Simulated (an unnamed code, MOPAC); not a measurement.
Molecule: C3H9FGe, net charge 0, singlet state. SMILES: [CH3][Ge]([CH3])([CH3])[F]

Atoms: C1, Ge2, C3, C4, F5, H6, H7, H8, H9, H10, H11, H12, H13, H14. Bonds: C1-Ge2, C1-H6, C1-H7, C1-H8, Ge2-C3, Ge2-C4, Ge2-F5, C3-H9, C3-H10, C3-H11, C4-H12, C4-H13, C4-H14.

Bond lengths (Å) and angles (degrees) optimised at PM6 with MOPAC; MNDO with MOPAC; HF/3-21G with the unnamed code; B3LYP/6-31G* with LANL2DZ past Ar with the unnamed code, each started from the B3LYP-D3(BJ)/def2-TZVP structure (unnamed code) of the last column. A row stands for all coordinates that are equal there; 7 of 10 kinds are shown. 6-31G* holds six Cartesian d functions. No wavenumbers were computed at MNDO, so these may be saddle points.

```json
[
 {"coordinate": "C1-Ge2", "PM6": "1.915", "MNDO": "1.937", "HF/3-21G": "1.953", "B3LYP/6-31G* with LANL2DZ past Ar": "1.960", "B3LYP-D3(BJ)/def2-TZVP": "1.954"},
 {"coordinate": "C1-H6", "PM6": "1.093", "MNDO": "1.107", "HF/3-21G": "1.086", "B3LYP/6-31G* with LANL2DZ past Ar": "1.096", "B3LYP-D3(BJ)/def2-TZVP": "1.091"},
 {"coordinate": "C1-H7", "PM6": "1.096", "MNDO": "1.107", "HF/3-21G": "1.085", "B3LYP/6-31G* with LANL2DZ past Ar": "1.095", "B3LYP-D3(BJ)/def2-TZVP": "1.090"},
 {"coordinate": "Ge2-F5", "PM6": "1.763", "MNDO": "1.750", "HF/3-21G": "1.714", "B3LYP/6-31G* with LANL2DZ past Ar": "1.739", "B3LYP-D3(BJ)/def2-TZVP": "1.771"},
 {"coordinate": "C1-Ge2-C3", "PM6": "113.8", "MNDO": "111.6", "HF/3-21G": "111.4", "B3LYP/6-31G* with LANL2DZ past Ar": "111.4", "B3LYP-D3(BJ)/def2-TZVP": "113.4"},
 {"coordinate": "C1-Ge2-F5", "PM6": "104.7", "MNDO": "107.2", "HF/3-21G": "107.5", "B3LYP/6-31G* with LANL2DZ past Ar": "107.4", "B3LYP-D3(BJ)/def2-TZVP": "105.2"},
 {"coordinate": "Ge2-C1-H6", "PM6": "112.3", "MNDO": "111.9", "HF/3-21G": "110.3", "B3LYP/6-31G* with LANL2DZ past Ar": "109.9", "B3LYP-D3(BJ)/def2-TZVP": "110.4"}
]
```

Mean signed difference of all 13 bond lengths from B3LYP-D3(BJ)/def2-TZVP: PM6 -0.006 Å, MNDO 0.006 Å, HF/3-21G -0.008 Å, B3LYP/6-31G* with LANL2DZ past Ar 0.002 Å.
